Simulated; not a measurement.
Basis-set series for C2H9BSi, SMILES `CB(C)[SiH3]`. Charge 0, multiplicity 1. All single points use the PBE0-D4/def2-TZVP geometry.

```json
{"atom": "C1", "x (Å)": "-0.162", "y (Å)": "-0.990", "z (Å)": "-1.306"}
{"atom": "B2", "x (Å)": "-0.086", "y (Å)": "0.062", "z (Å)": "-0.156"}
{"atom": "C3", "x (Å)": "-0.532", "y (Å)": "1.538", "z (Å)": "-0.396"}
{"atom": "Si4", "x (Å)": "0.647", "y (Å)": "-0.520", "z (Å)": "1.647"}
{"atom": "H5", "x (Å)": "0.545", "y (Å)": "-1.820", "z (Å)": "-1.242"}
{"atom": "H6", "x (Å)": "-1.162", "y (Å)": "-1.443", "z (Å)": "-1.196"}
{"atom": "H7", "x (Å)": "-0.136", "y (Å)": "-0.557", "z (Å)": "-2.311"}
{"atom": "H8", "x (Å)": "-1.001", "y (Å)": "2.020", "z (Å)": "0.465"}
{"atom": "H9", "x (Å)": "0.403", "y (Å)": "2.097", "z (Å)": "-0.566"}
{"atom": "H10", "x (Å)": "-1.149", "y (Å)": "1.687", "z (Å)": "-1.287"}
{"atom": "H11", "x (Å)": "2.138", "y (Å)": "-0.569", "z (Å)": "1.559"}
{"atom": "H12", "x (Å)": "0.300", "y (Å)": "0.390", "z (Å)": "2.777"}
{"atom": "H13", "x (Å)": "0.194", "y (Å)": "-1.895", "z (Å)": "2.011"}
```

```csv
functional,basis,functions,energy (Eh),HOMO (eV),LUMO (eV)
PBE0-D4,def2-TZVPP,261,-395.74870,-7.59,-1.31
PBE0-D4,def2-QZVPP,511,-395.76486,-7.60,-1.33
ωB97M-V,def2-TZVPP,261,-395.90412,-9.74,0.66
ωB97M-V,def2-QZVPP,511,-395.91949,-9.74,0.62
```

Give the rows for def2-SVP. (Estimate.)

The calculation gave: 
| functional | basis | functions | energy (Eh) | HOMO (eV) | LUMO (eV) |
| --- | --- | --- | --- | --- | --- |
| PBE0-D4 | def2-SVP | 105 | -395.53419 | -7.58 | -1.25 |
| ωB97M-V | def2-SVP | 105 | -395.67970 | -9.70 | 0.78 |

Positive LUMOs are unbound and depend on the basis.

Program: an electronic-structure code.

Wall times of runs on this molecule (13 atoms): PBE0-D4/def2-SVP single point, 0.7 s; wB97M-V/def2-SVP single point, 2.9 s; PBE0-D4/def2-QZVPP single point, 6 s; wB97M-V/def2-TZVPP single point, 9 s; wB97M-V/def2-QZVPP single point, 14 s; PBE0-D4/def2-TZVP vibrational analysis, 1.8 min. They ran on 4 threads of Arm Neoverse V2. The hosts were shared, so the times are rough. The program was a development build.
